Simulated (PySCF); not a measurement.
Al2(mu-OMe)2(H)4 (C2H10Al2O2), SMILES C[O][AlH2].C[O][AlH2] (of the two monomers; the molecule is their bridged dimer), neutral, multiplicity 1. Atoms are numbered in the order given.

```xyz
16

Al     0.0000     0.0000     1.4340
Al     0.0000     0.0000    -1.4340
O     -1.2006    -0.2250     0.0000
C     -2.6049     0.0290     0.0000
H     -2.8887     0.6156     0.8988
H     -3.1702    -0.9262     0.0000
H     -2.8887     0.6156    -0.8988
H     -0.4055     1.3415     2.2089
H      0.4055    -1.3415     2.2089
O      1.2006     0.2250     0.0000
C      2.6049    -0.0290     0.0000
H      2.8887    -0.6156    -0.8988
H      2.8887    -0.6156     0.8988
H      3.1702     0.9262     0.0000
H     -0.4055     1.3415    -2.2089
H      0.4055    -1.3415    -2.2089
```
Charge 0, spin multiplicity 1.

Geometry optimised at PBE-D3(BJ)/def2-SVP. The isomer is the one that the SMILES or the coordinates give; other isomers of the formula were not compared.

Computed with PBE0/def2-TZVP run with PySCF.

ESP charges are fitted to the potential on shells at 1.4 to 2.0 van der Waals radii. Atomic charges (e):

```csv
atom,ESP fit,Mulliken,Löwdin
Al1,…,0.34,-0.02
Al2,…,0.34,-0.02
O3,…,-0.29,0.20
C4,-0.31,-0.24,-0.32
H5,0.14,0.14,0.12
H6,0.15,0.14,0.12
H7,0.14,0.14,0.12
H8,…,-0.12,-0.11
H9,…,-0.12,-0.11
O10,…,-0.29,0.20
C11,-0.31,-0.24,-0.32
H12,0.14,0.14,0.12
H13,0.14,0.14,0.12
H14,0.15,0.14,0.12
H15,…,-0.12,-0.11
H16,…,-0.12,-0.11
```

### Question
Fill in the missing entries. (The exact figures need the calculation; the answer reports its results.)

### Answer

- Al1, ESP fit: 0.64
- Al2, ESP fit: 0.64
- O3, ESP fit: -0.25
- H8, ESP fit: -0.26
- H9, ESP fit: -0.26
- O10, ESP fit: -0.25
- H15, ESP fit: -0.26
- H16, ESP fit: -0.26
